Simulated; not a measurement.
Consider the isomerisation: `CN([SiH3])[SiH2]O` → `CO[SiH2]N[SiH3]`.

Gas-phase electronic energies from the program, PBE0-D4/def2-TZVP geometries. CBS: MP2 limit from def2 TZ/QZ plus the TZ coupled-cluster correction, frozen cores. Functionals use def2-TZVPP. B3LYP here is the variant with VWN-RPA as its local correlation; programs differ in this. Each species was taken in one conformer, which may not be the lowest.

```
             level  ΔE (kJ/mol)
          B3LYP-D4         10.7
           ωB97X-V         11.2
            r2SCAN         10.8
              PBE0         12.1
             B3LYP          5.9
     HF/def2-TZVPP         -2.4
    MP2/def2-TZVPP         18.7
SCS-MP2/def2-TZVPP         14.0
```

**Question.** What does CCSD(T)/CBS give? (An estimate is asked.)

**Answer.** Computed: +15.2 kJ/mol. The listed levels differ from it by -4.5, -4.0, -4.4, -3.1, -9.3, -17.6, 3.5, -1.2 kJ/mol.

Largest T1 diagnostic among the species: 0.011.

In def2-TZVPP, CCSD(T) changes the Hartree–Fock value by +17.1 kJ/mol (the triples alone add +2.3 kJ/mol) and MP2 changes it by +21.2 kJ/mol. The D4 term adds +4.9 kJ/mol with B3LYP and +2.6 kJ/mol with PBE0; it sums over pairs of atoms, weighted by their polarisabilities, and B3LYP, whose exchange is more repulsive, gets the larger term.

CCSD(T)/CBS has its own doubt, a few kJ/mol and more with outer-core shells, so smaller differences from it don't rank the levels.

Wall-clock times of runs on species here (14 atoms): PBE0-D4/def2-TZVPP single point (2 runs), 7.5 to 10 s each on 2 to 4 threads, plus one NVIDIA H100 GPU for one of the runs; CCSD(T)/def2-TZVPP single point (2 runs), 11 s to 25 min each on 2 to 4 threads, plus one NVIDIA H100 GPU for one of the runs. They ran on AMD EPYC 7R13 or Arm Neoverse N1. The hosts and some GPUs were shared, so the times are rough. The program was a development build.
